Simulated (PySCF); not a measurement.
Level of theory: PySCF 2.14.0 with TPSSh-D3(BJ)/def2-TZVP // TPSS-D3(BJ)/def2-SVP. Isolated molecules, 0 K electronic values unless said otherwise. 

Reference species: [Pt(CO)4] (neutral, multiplicity 1).

| Quantity | Value |
|---|---|
| HOMO–LUMO gap | 5.47 eV |
| HOMO | -7.15 eV |
| LUMO | -1.68 eV |

After one change: the HOMO–LUMO gap falls by 0.93 eV; the HOMO increases by 0.66 eV; the LUMO falls by 0.27 eV.

### Question
Name the change that produced these shifts. The new species is one of these.
(A) [Pt(CO)3(CNH)]
(B) [Pt(CO)3(H2S)]
(C) [Pt(CO)3(C2H4)]
(D) [Pt(CO)3(H2O)]

### Answer
C, [Pt(CO)3(C2H4)]
